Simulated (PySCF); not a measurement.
**Computed properties of 1-fluorosilolane (C4H9FSi), SMILES C1CC[SiH](F)C1**

1-fluorosilolane (C4H9FSi), SMILES F[SiH]1CCCC1. Geometry optimised at B3LYP-D3(BJ)/def2-SVP. The values are those of a single conformer. All values are computed for the isolated molecule unless a solvent is named; none is compared with measurement here.

**Structure.** All 39 harmonic modes at B3LYP-D3(BJ)/def2-SVP (PySCF) are real, so it is a minimum. With heavy atoms numbered as in [F:1][SiH:2]1[CH2:3][CH2:4][CH2:5][CH2:6]1, the shortest bond between them is C4–C5 at 1.542 Å and the longest Si2–C6 at 1.889 Å.

**Vibrations.** The strongest infrared lines (harmonic, unscaled, degenerate partners summed) lie at 2236 cm⁻¹ (169 km/mol, H 97 %), 913 cm⁻¹ (146 km/mol, H 46 %, Si 28 %, F 15 %, C 11 %), 797 cm⁻¹ (86 km/mol, H 68 %, C 18 %, Si 12 %). The softest mode is at 78 cm⁻¹ and the zero-point energy is 77.2 kcal/mol.

**Electronic structure.** PBE0/def2-TZVP (PySCF) places the frontier levels at -8.12 and 0.63 eV, a gap of 8.75 eV, and gives a dipole moment of 1.96 D and a mean polarisability of 68.7 bohr³. PBE/def2-TZVP (PySCF) at the same geometry gives -6.82 and -0.24 eV, so its gap is 2.17 eV narrower. An orbital gap is neither the optical nor the fundamental gap.

**Excitations.** TDDFT-PBE0/def2-SVPD (PySCF) has S1 at 7.33 eV (169 nm, f = 0.005, weak); the most intense of the 10 singlets computed lies at 8.29 eV (f = 0.11). T1 (TDA) is at 6.96 eV. TDDFT-PBE/def2-SVPD (PySCF) puts S1 at 6.70 eV. No vertical singlet excitation falls in the visible range (under 3.1 eV).

**NMR.** GIAO shifts at PBE0/pcSseg-1 (PySCF) (non-relativistic, atoms alike by connectivity averaged): ¹³C from 17.2 to 30.9 ppm against TMS; ¹H from 1.0 to 5.7 ppm against TMS; ²⁹Si at 46.6 ppm against TMS; ¹⁹F at -204.0 ppm against CFCl3.

**Solvation.** SMD-ωB97X/6-31G* (PySCF) gives 0.5 kcal/mol in water, -4.0 kcal/mol in chlorobenzene, -3.7 kcal/mol in ethylethanoate (1 M in both phases, gas-phase geometry).
